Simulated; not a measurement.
Frontier orbitals of C$_{5}$H$_{9}$BO$_{4}$, SMILES `CC1=CC(C)=[O+][B-](O)(O)O1`.

The species carries charge 0 and has multiplicity 1. All single points use the PBE0-D4/def2-TZVP geometry. It is one conformer, not always the lowest. Basis def2-TZVPP, the Gaussian-basis code of the program.

| functional | HOMO (eV) | LUMO (eV) | gap (eV) |
| --- | --- | --- | --- |
| PBE | -6.20 | -2.67 | 3.53 |
| B97M-V | -6.52 | -2.46 | 4.06 |
| PBE0 | -7.41 | -1.82 | 5.59 |
| LC-ωPBE | -9.96 | 0.35 | 10.31 |
| ωB97X-V | -9.64 | 0.33 | 9.97 |
| ωB97M-V | -9.56 | 0.27 | 9.83 |
| HF | -9.97 | 2.01 | 11.98 |

Against PBE, PBE0 changes HOMO and LUMO by −1.21 and +0.85 eV, ωB97M-V by −3.36 and +2.95 eV. A gap of 3.52 eV thus becomes 9.84 eV for the same molecule, so an orbital gap means little without its functional. A positive LUMO is unbound and depends on the basis.

LC-ωPBE has ω = 0.4 bohr⁻¹.

Wall times of runs on this molecule (19 atoms): LC-wPBE/def2-TZVPP single point, 9.5 s; PBE0-D4/def2-TZVP relaxation, 55 s. They ran on one NVIDIA H100 GPU, with 5 threads of AMD EPYC 7R13. The hosts and some GPUs were shared, so the times are rough. The program was a development build.
